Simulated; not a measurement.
Results of a calculation; reference values are marked as such.
The thorium ion Th35+, configuration [Kr] 4d10 4f9 (the NIST ground configuration). Level of theory: scalar-relativistic Kohn-Sham, r2SCAN, spin-polarised, spherical densities, finite nucleus; open shells are filled with parallel spins first (spin-orbit coupling, left out, can overturn this in heavy ions); meta-GGA in the generalised Kohn-Sham scheme; Fermi nuclear charge, rms radius 5.7848 fm (a radial shooting solver on a logarithmic mesh with Libxc functionals).

Normalised radial functions P(r) = r R(r), r in bohr:

```
   r/bohr * 4p down, o 4f down (the largest magnitude, 1.83, reaches the edge; | marks zero, & curves that meet)
 0.001773                             &
 0.002603                             o*
 0.003821                             o*
  0.00561                             o *
 0.008303                             o   *
  0.01219                             o      *
   0.0179                             o         *
  0.02628                             o           *
  0.03889                             |o         *
  0.05709                             | o*
  0.08382                  *          |    o
   0.1231           *                 |           o
   0.1821                            *|                    o
   0.2674                             |                        * o
   0.3925                             |                      o   *
   0.5763                             |         *o
   0.8529                             |*o
    1.252                             &
    1.838                             &
```

4p down: eigenvalue -2098.0 eV, 2 radial nodes at r = 0.0622, 0.184 bohr, <r> = 0.344 bohr, 90 % of the charge inside 0.493 bohr. 4f down: eigenvalue -1434.6 eV, 0 radial nodes, <r> = 0.334 bohr, 90 % of the charge inside 0.506 bohr.

Run time: the run behind this took 0.13 s on one thread (processor not recorded).
